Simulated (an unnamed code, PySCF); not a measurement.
Breaking the O2–H3 bond in H2O2Sn (SMILES [OH][Sn][OH]) (multiplicity 1 held, fragments rigid). Energies count from the point at 0.966 Å.
Geometry at that point (charge 0, multiplicity 1):
| atom | x (Å) | y (Å) | z (Å) |
|---|---|---|---|
| Sn | -0.0345 | -0.0077 | 0.3736 |
| O | 0.5521 | 1.4446 | -0.8426 |
| H | 0.5427 | 1.1769 | -1.7709 |
| O | -0.3244 | -1.2738 | -1.1536 |
| H | -0.6369 | -2.1588 | -0.9385 |

Restricted levels (R-, RO-) in cc, def2 and unpolarised 6-31G sets keep to the state of the molecule at rest. Unrestricted levels (U-) break spin symmetry where that is lower. Active spaces are followed from a long bond inwards. Curves can end on different states.

Frozen-core correlation. Filled d and f shells under p-block atoms count as core. Rows in 3-21G, LANL2DZ carry no dispersion term and start afresh at each structure; the Pople sets are all-electron and without relativity. LANL2DZ brings its own core potentials from Na on.

Codes used: unnamed code; PySCF for 3-21G rows, LANL2DZ rows.  In def2 rows elements past Kr take small-core potentials, without spin–orbit coupling.

| level | energy at R = 3.092 Å (kJ/mol) |
|---|---|
| R-HF/3-21G | 894.4 |
| U-HF/LANL2DZ | 352.1 |
| U-B3LYP/LANL2DZ | (withheld) |
| R-B3LYP/def2-TZVPP | (withheld) |
| U-wB97X-V/def2-TZVPP | 509.7 |
| R-CCSD/def2-TZVPP | 588.3 |
| U-CCSD(T)/def2-TZVPP | 514.0 |
| FIC-MRCISD on CASSCF(4,3)/def2-TZVPP | 499.8 |
| FIC-MRCISD+Q on CASSCF(4,3)/def2-TZVPP | 509.3 |

At this stretched bond R-CCSD ends too high (588.3 kJ/mol, against 514.0 for U-CCSD(T) and 509.3 for FIC-MRCISD+Q), which is a failure of coupled cluster on a closed-shell reference and not the bond's true energy.

Task: Complete the blanks.

Result: 
- U-B3LYP/LANL2DZ, energy at R = 3.092 Å (kJ/mol): 482.2
- R-B3LYP/def2-TZVPP, energy at R = 3.092 Å (kJ/mol): 663.5

Doubts at one or more of the structures used: a restricted determinant that unrestricted orbitals would lower (R-HF/3-21G, R-B3LYP/def2-TZVPP, R-CCSD/def2-TZVPP); a spin-contaminated determinant (U-HF/LANL2DZ, U-B3LYP/LANL2DZ, U-wB97X-V/def2-TZVPP, U-CCSD(T)/def2-TZVPP); other coupled-cluster roots lie near (R-CCSD/def2-TZVPP); T1 above 0.05 (R-CCSD/def2-TZVPP); active orbitals that take no part (FIC-MRCISD on CASSCF(4,3)/def2-TZVPP, FIC-MRCISD+Q on CASSCF(4,3)/def2-TZVPP).
